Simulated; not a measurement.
Reaction (redistribution): `C=C(C)BC` + `BS[SiH2][SiH2][SiH3]` → `BS[SiH2]BC` + `C=C(C)[SiH2][SiH3]`

Program: an electronic-structure code. Geometries: PBE0-D4/def2-TZVP. ΔE: electronic, gas phase. CCSD(T)/CBS is the MP2 limit (def2-TZVPP, def2-QZVPP) plus CCSD(T) − MP2 in def2-TZVPP, frozen cores. Functionals use def2-TZVPP. One conformer a species, not always the lowest.

`C=C(C)BC`:

Z-matrix (Å, degrees):
```
C
C 1 1.501
H 1 1.094 2 111.0
H 1 1.094 2 111.0 3 -118.0
H 1 1.093 2 112.1 3 121.0
B 2 1.551 1 121.6 3 59.2
C 2 1.340 1 121.0 3 -120.8
C 6 1.559 2 124.7 1 0.6
H 6 1.203 2 116.8 1 179.6
H 7 1.085 2 120.8 1 -180.0
H 7 1.089 2 122.5 1 0.1
H 8 1.099 6 108.1 2 114.2
H 8 1.092 6 115.9 2 -6.9
H 8 1.096 6 110.9 2 -131.8
```

`BS[SiH2][SiH2][SiH3]`:

Cartesian coordinates in Å:
```
B 1.397 1.738 -0.836
S 1.865 1.419 0.844
Si -0.063 0.894 1.677
Si -0.663 -1.235 0.922
Si -0.605 -1.369 -1.413
H 0.258 1.667 -1.189
H 2.268 2.043 -1.591
H 0.102 0.918 3.155
H -1.058 1.924 1.284
H -2.029 -1.572 1.414
H 0.300 -2.215 1.498
H -1.581 -0.420 -2.009
H 0.758 -1.042 -1.912
H -0.949 -2.751 -1.844
```

`BS[SiH2]BC`:

```xyz
13

B    -0.070    1.384    1.969
S    -0.119    2.300    0.453
Si    0.914    0.933   -0.894
B    -0.505   -0.468   -1.139
C    -0.543   -1.811   -0.366
H    -0.588    1.889    2.917
H     0.462    0.317    2.041
H     1.234    1.734   -2.106
H     2.185    0.509   -0.249
H    -1.386   -0.207   -1.910
H    -1.548   -2.178   -0.147
H    -0.121   -2.528   -1.094
H     0.086   -1.874    0.523
```

`C=C(C)[SiH2][SiH3]`:

Z-matrix (Å, degrees):
```
C
C 1 1.499
H 1 1.095 2 111.3
H 1 1.093 2 111.5 3 -120.8
H 1 1.095 2 111.0 3 118.4
Si 2 1.872 1 118.4 3 -58.7
C 2 1.332 1 122.0 3 120.3
Si 6 2.344 2 110.7 1 65.0
H 6 1.489 2 109.5 1 -173.8
H 6 1.492 2 110.1 1 -54.3
H 7 1.088 2 121.4 1 -0.1
H 7 1.085 2 122.1 1 179.8
H 8 1.488 6 110.4 2 62.6
H 8 1.490 6 110.4 2 -57.0
H 8 1.489 6 111.0 2 -176.9
```

```json
{"level": "PBE0-D4", "ΔE (kJ/mol)": "58.2"}
{"level": "PBE0", "ΔE (kJ/mol)": "56.5"}
```

What does CCSD(T)/CBS give? (Best estimate.)

Computed: +54.6 kJ/mol. The listed levels differ from it by 3.6, 1.9 kJ/mol.

Largest T1 diagnostic among the species: 0.015.

In def2-TZVPP, CCSD(T) changes the Hartree–Fock value by +4.2 kJ/mol (the triples alone add +1.1 kJ/mol) and MP2 changes it by +4.2 kJ/mol.

CCSD(T)/CBS has its own doubt, a few kJ/mol and more with outer-core shells, so smaller differences from it don't rank the levels.

Wall-clock times of runs on species here (13 to 15 atoms): PBE0-D4/def2-TZVPP single point (4 runs), 2.5 to 6.5 s each; MP2/def2-QZVPP single point (4 runs), 31 to 50 s each; PBE0-D4/def2-TZVP relaxation (4 runs), 55 s to 2 min each; PBE0-D4/def2-TZVP vibrational analysis (2 runs), 4.9 to 5.1 min each; CCSD(T)/def2-TZVPP single point (4 runs), 3 to 18 min each. They ran on 4 threads of various AMD EPYC and Arm Neoverse processors. The hosts were shared with other jobs. The program was a development build.
